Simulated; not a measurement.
Basis sets compared for cis-ZrF2(guanMe)2 (C₁₀H₂₄F₂N₆Zr). Charge 0, multiplicity 1. Geometry PBE-D4/def2-SVP. The program on 2 threads of AMD EPYC 7R13 on a shared host and a share (18 GiB) of an NVIDIA H100 80GB HBM3; times are rough, and most runs start from earlier orbitals.

```csv
atom,x (Å),y (Å),z (Å)
Zr1,1.033,1.531,0.355
F2,1.703,2.964,-0.790
F3,1.812,2.246,1.998
N4,1.193,-0.104,-1.195
C5,0.315,-0.594,-2.233
C6,1.964,-0.893,-0.424
N7,2.434,-2.134,-0.814
C8,2.777,-2.418,-2.195
C9,2.642,-3.205,0.142
N10,2.217,-0.330,0.775
C11,3.393,-0.602,1.575
H12,-0.023,-1.641,-2.051
H13,0.773,-0.568,-3.249
H14,-0.585,0.054,-2.275
H15,2.799,-1.479,-2.776
H16,3.792,-2.871,-2.245
H17,2.066,-3.123,-2.683
H18,2.148,-2.956,1.099
H19,3.719,-3.408,0.342
H20,2.185,-4.144,-0.242
H21,3.659,0.315,2.138
H22,3.235,-1.404,2.332
H23,4.272,-0.897,0.958
N24,-1.014,2.110,-0.365
C25,-1.559,3.315,-0.954
C26,-1.666,1.335,0.527
N27,-3.043,1.231,0.604
C28,-3.884,1.356,-0.570
C29,-3.719,1.027,1.872
N30,-0.814,0.670,1.328
C31,-1.119,-0.591,1.966
H32,-2.301,3.817,-0.293
H33,-2.055,3.140,-1.937
H34,-0.728,4.025,-1.142
H35,-3.268,1.286,-1.484
H36,-4.622,0.524,-0.593
H37,-4.453,2.314,-0.599
H38,-3.009,1.177,2.704
H39,-4.169,0.012,1.966
H40,-4.537,1.773,1.986
H41,-0.191,-1.197,2.020
H42,-1.487,-0.480,3.012
H43,-1.883,-1.181,1.408
```

In the def2 sets Zr takes a core potential; there is no spin–orbit coupling. Single mean-field runs in def2-SVP, def2-TZVP are fitted with def2-universal-jkfit.

Binding counts from free atoms (Zr triplet, F doublet, N quartet, C triplet, H doublet) in the same basis, without a counterpoise term.

| level | functions | energy (Eh) | HOMO (eV) | LUMO (eV) | binding per atom (eV) | wall time |
| --- | --- | --- | --- | --- | --- | --- |
| PBE-D4/def2-SVP | 403 | -969.3090 | -4.68 | -1.07 | – | 7 s |
| PBE0-D4/def2-SVP | 403 | -969.3491 | -5.93 | -0.22 | 4.36 | 9 s |

Question: Estimate the rows for PBE-D4/def2-TZVP (with forces), PBE0-D4/def2-TZVP.

Answer: 
```tsv
level	functions	energy (Eh)	HOMO (eV)	LUMO (eV)	binding per atom (eV)	wall time
PBE-D4/def2-TZVP (with forces)	742	-970.3368	-4.83	-1.25	–	12 s
PBE0-D4/def2-TZVP	742	-970.3635	-6.03	-0.35	4.30	10 s
```
